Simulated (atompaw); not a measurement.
## Building the PAW (atompaw) potential for tin (PBE, scalar-relativistic).

The input file (atompaw 4.2.0.5):

```
Sn 50
GGA-PBE scalarrelativistic loggrid 1500 logderivrange -4 5 226
5 5 4 0 0 0
5 1 1.5
0 0 0
c
c
c
c
v
c
c
c
v
c
v
2
2.90 2.85 2.10 1.85
y
-0.35
n
y
1.1
n
y
-1.25
n
custom polynom2 7 10 vanderbiltortho sinc
3 1 troulliermartins
2.90
1.90
2.90
2.90
1.90
1.90
PWSCFOUT
UPFDX 0.0125d0 UPFXMIN -7.d0 UPFZMESH 50.d0
END
```

Command:

```bash
atompaw < Sn.input > Sn.log
```

The program printed (summary file):

```
[... start of the log left out ...]
   Valence                  :     -441.58389535649314

 PAW parameters:
       lmax =            2
         rc =    2.9093618524805529
        irc =         1119
   rc_shape =    2.8591838089372215
    rc_vloc =    2.1087083760710090
    rc_core =    1.8507487545740160
   Vloc: Norm-conserving Troullier-Martins with l= 3;e=   1.0000E+00
   Projector type: improved polynomial pseudization + Vanderbilt ortho.
   Sinc^2 compensation charge shape zeroed at   2.8592E+00

 Number of basis functions     6
 No.   n  nodes  l      Energy         Cp coeff         Occ
  1    5    4    0   -0.1030752E+01  0.1288470E+02  0.2000000E+01
  2  999    5    0   -0.3500000E+00  0.7511825E-01  0.0000000E+00
  3    5    3    1   -0.5018039E+00  0.7161355E+01  0.1500000E+01
  4  999    4    1    0.1100000E+01  0.1531647E+00  0.0000000E+00
  5    4    1    2   -0.2176307E+01 -0.1856909E+01  0.1000000E+02
  6  999    2    2   -0.1250000E+01 -0.1672542E+02  0.0000000E+00

 Eigenvalues of overlap operator (in the basis of projectors):
    1       -3.64181435E+03
    2        1.41946778E-01
    3        1.76983098E-01
    4        4.85844330E+00
    5        1.75179626E+02
    6        1.95564526E+03

The overlap operator has at least one negative eigenvalue!
It might be not positive definite...
Program is stopping.
This probably means that your projectors are too similar
or that your PAW basis is incomplete.
Advice: try to change your input parameters (f.i. : reference energies).
```

The run stopped because the overlap operator built from these waves and projectors is not positive definite.

The run took about 2.2 s on one core of a shared server CPU.
